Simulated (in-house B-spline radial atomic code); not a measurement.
Orbital energies and mean radii along the 19-electron series, configuration [Ar] 3d1. The effective charge is n√(-2ε), a non-relativistic measure. Computed with a B-spline radial code for spherical atoms: Dirac-Hartree-Fock, average of the configuration, finite nuclei.

| ion | Z | energy of 3p1/2 (Eh) | mean radius of 3p1/2 (bohr) | energy of 3p3/2 (Eh) | mean radius of 3p3/2 (bohr) | effective charge of 3p1/2 |
| --- | --- | --- | --- | --- | --- | --- |
| Ir58+ | 77 | -242.97 | 0.16811 | -227.43 | 0.18048 | 66.132 |
| Pt59+ | 78 | -251.37 | 0.16514 | -234.82 | 0.1777 | 67.265 |
| Au60+ | 79 | ? | ? | ? | ? | ? |
| Hg61+ | 80 | -268.69 | 0.15945 | -249.97 | 0.17236 | 69.544 |
| Tl62+ | 81 | ? | ? | ? | ? | ? |
| Pb63+ | 82 | -286.74 | 0.15403 | -265.61 | 0.1673 | 71.843 |
| Bi64+ | 83 | ? | ? | ? | ? | ? |
| Po65+ | 84 | -305.56 | 0.14886 | -281.76 | 0.16252 | 74.162 |
| At66+ | 85 | -315.26 | 0.14637 | -290.02 | 0.16021 | 75.33 |
| Rn67+ | 86 | -325.16 | 0.14393 | -298.41 | 0.15797 | 76.504 |
| Fr68+ | 87 | -335.27 | 0.14155 | -306.93 | 0.15578 | 77.684 |
| Ra69+ | 88 | -345.58 | 0.13921 | -315.57 | 0.15365 | 78.87 |
| Ac70+ | 89 | -356.11 | 0.13693 | -324.34 | 0.15157 | 80.063 |
| Th71+ | 90 | -366.86 | 0.13469 | -333.25 | 0.14954 | 81.262 |
| Pa72+ | 91 | -377.83 | 0.1325 | -342.28 | 0.14756 | 82.468 |

Task: Fill in the row of Au60+.

Result: energy of 3p1/2 (Eh): -259.94; mean radius of 3p1/2 (bohr): 0.16226; energy of 3p3/2 (Eh): -242.33; mean radius of 3p3/2 (bohr): 0.17499; effective charge of 3p1/2: 68.402.

Task: Fill in the row of Tl62+.

Result: energy of 3p1/2 (Eh): -277.62; mean radius of 3p1/2 (bohr): 0.1567; energy of 3p3/2 (Eh): -257.73; mean radius of 3p3/2 (bohr): 0.16979; effective charge of 3p1/2: 70.691.

Task: Fill in the row of Bi64+.

Result: energy of 3p1/2 (Eh): -296.05; mean radius of 3p1/2 (bohr): 0.15141; energy of 3p3/2 (Eh): -273.62; mean radius of 3p3/2 (bohr): 0.16488; effective charge of 3p1/2: 73.

Task: How does the screening of 3p1/2 change?

Result: Z less the effective charge goes from 10.87 at Z = 77 to 8.53 at Z = 91; as the effective charge is taken from the energy by the non-relativistic formula, relativistic binding enters this too.

Timing: 15 timed runs behind this took 0.44 to 1.2 s of wall time each (median 0.58 s), on one thread (processor not recorded).
